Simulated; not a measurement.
`[CH3][GeH2]/[N]=C\O` + H₂Se → `[CH3][GeH2][SeH]` + `N=CO`  (ligand exchange at a Ge–N bond)

Calculated with an electronic-structure code (gas phase, PBE0-D4/def2-TZVP geometries, no zero-point term in ΔE). CCSD(T)/CBS is the MP2 limit (def2-TZVPP, def2-QZVPP) plus CCSD(T) − MP2 in def2-TZVPP, frozen cores. This one scheme is used for every species. Functionals use def2-TZVPP. For Ge, Se outer-core shells are correlated without core-valence functions, which leaves a few kJ/mol of doubt a bond. Scalar relativity is left out up to krypton. One conformer a species, not always the lowest.

```json
{"level": "PBE0-D4", "ΔE (kJ/mol)": "-68.5"}
{"level": "MP2/def2-TZVPP", "ΔE (kJ/mol)": "-60.9"}
```

Problem. What does CCSD(T)/CBS give? (Estimate.)

Solution. The program gave: -62.7 kJ/mol. The listed levels differ from it by -5.8, 1.8 kJ/mol.

Largest T1 diagnostic among the species: 0.014.

In def2-TZVPP, CCSD(T) changes the Hartree–Fock value by +10.2 kJ/mol (the triples alone add +2.3 kJ/mol) and MP2 changes it by +8.6 kJ/mol.

CCSD(T)/CBS has its own doubt, a few kJ/mol and more with outer-core shells, so smaller differences from it don't rank the levels.

Wall-clock times of runs on species here (3 to 12 atoms): PBE0-D4/def2-TZVPP single point (4 runs), 0.56 to 3.9 s each on 2 to 4 threads; CCSD(T)/def2-QZVPP single point (2 runs), 7.5 s to 9.2 min each on 2 threads. They ran on various AMD EPYC and Arm Neoverse processors (where recorded). Some hosts were shared, so the times are rough. The program was a development build.
